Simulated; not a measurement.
Results of a calculation; reference values are marked as such.
La II, 56 electrons, occupied as [Xe] 5d2. Code: a radial shooting solver on a logarithmic mesh with Libxc functionals. Model: Dirac Kohn-Sham, AM05, spin-unpolarised, spherical densities, finite nucleus; open shells fill j = l - 1/2 first; Fermi nuclear charge, rms radius 4.855 fm.

Normalised radial functions P(r) = r R(r) (large component), r in bohr:

```
   r/bohr * 5p3/2 (the largest magnitude, 0.85, reaches the edge; | marks zero)
 0.004511                             *
  0.00521                             *
 0.006065                             *
 0.007061                             |*
 0.008154                             |*
 0.009493                             |*
  0.01096                             |*
  0.01276                             |*
  0.01474                             | *
  0.01716                             | *
  0.01982                             |  *
  0.02307                             |  *
  0.02664                             |   *
  0.03102                             |    *
  0.03582                             |    *
   0.0417                             |     *
  0.04855                             |     *
  0.05607                             |     *
  0.06527                             |     *
  0.07538                             |    *
  0.08775                             |   *
   0.1013                             | *
    0.118                            *|
   0.1363                         *   |
   0.1586                      *      |
   0.1832                    *        |
   0.2133                    *        |
   0.2483                     *       |
   0.2867                        *    |
   0.3338                             *
   0.3855                             |     *
   0.4488                             |          *
   0.5183                             |             *
   0.6034                             |            *
   0.6968                             |        *
   0.8112                             | *
   0.9369                      *      |
    1.091             *               |
     1.26       *                     |
    1.466  *                          |
    1.707  *                          |
    1.971    *                        |
    2.295         *                   |
    2.651              *              |
    3.086                   *         |
    3.564                       *     |
    4.149                          *  |
    4.791                            *|
    5.578                            *|
    6.442                             *
    7.499                             *
    8.661                             *
    10.08                             *
```

5p3/2: eigenvalue -25.442 eV, 3 radial nodes at r = 0.111, 0.330, 0.839 bohr, <r> = 1.84 bohr, 90 % of the charge inside 2.69 bohr.

Cost: the calculation behind this needed 0.18 s on one thread (processor not recorded).
